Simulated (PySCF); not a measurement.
**Ionisation energy of Hs⁹⁶⁺ by level of theory**

Hs⁹⁶⁺ [Ne] 3s2 (1S) → Hs⁹⁷⁺ [Ne] 3s1 (2S), as a difference of total energies. All numbers are calculated (PySCF 2.14, scalar relativity by spin-free X2C-1e, in an even-tempered Gaussian basis (16 s from 42 bohr⁻², ratio 2.5; 13 p from 55 bohr⁻², ratio 2.5; 4 d from 200 bohr⁻², ratio 2.7; 4 f from 290 bohr⁻², ratio 2.7)). Correlated levels: outer shells: 1s2 frozen; virtual orbitals above 40 to 60 times the deepest correlated orbital energy dropped. The calculations carry no spin-orbit coupling.

| method | ionisation energy (eV) |
| --- | --- |
| UHF | 18238.9 |
| MP2 (outer shells) | 18241.8 |
| SCS-MP2 (outer shells) | 18242.0 |
| CCSD (outer shells) | 18241.8 |
| CCSD(T) (outer shells) | 18241.8 |

Problem. How much does correlation contribute at CCSD(T) (outer shells)?

Solution. 18241.8 − (18238.9) = 2.9 eV, measured against UHF.

Breit and QED terms and the two-electron picture change are absent.

For comparison: 18200 ± 400 eV (theoretical estimate listed by NIST; NIST Atomic Spectra Database, ionization energies).
